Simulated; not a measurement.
The numbers below are computed, except where a source is named.
Np I, 93 electrons, occupied as [Rn] 5f4 7s2 7p1 (not the ground configuration). Level of theory: scalar-relativistic Kohn-Sham, LDA (Slater exchange, Perdew-Wang correlation), spin-polarised, spherical densities, finite nucleus; open shells are filled with parallel spins first (spin-orbit coupling, left out, can overturn this in heavy ions); Fermi nuclear charge, rms radius 5.7436 fm (a radial shooting solver on a logarithmic mesh with Libxc functionals).

Unscreened Slater integrals over Kohn-Sham orbitals (eV). They are taken over the spin-up orbitals.

integral     value
F0(7p,7p)   4.5740
F2(7p,7p)   2.4812
F0(7p,7s)   5.2376
G1(7p,7s)   2.8060
F0(7p,5f)   5.9099
F2(7p,5f)  0.95195
G2(7p,5f)  0.24015
G4(7p,5f)  0.21358
F0(7p,6p)   5.8163
F2(7p,6p)   1.2395
G0(7p,6p)  0.20055
G2(7p,6p)  0.27538
F0(7s,7s)   6.5132
F0(7s,5f)   8.2002
G3(7s,5f)  0.55847
F0(7s,6p)   7.9942
G1(7s,6p)  0.77976
F0(5f,5f)   18.126
F2(5f,5f)   8.8894
F4(5f,5f)   5.7515
F6(5f,5f)   4.2020
F0(5f,6p)   15.286
F2(5f,6p)   7.0212
G2(5f,6p)   4.9929
G4(5f,6p)   3.6285
F0(6p,6p)   13.899
F2(6p,6p)   7.5892

Derived for the open shells (J is the average intra-shell exchange parameter used in DFT+U). 5f: F4/F2 = 0.647, F6/F2 = 0.473, J = (286 F2 + 195 F4 + 250 F6)/6435 = 0.7326 eV. 7p: J = F2/5 = 0.4962 eV.

Timing: the run behind this took 0.34 s on one thread (processor not recorded).
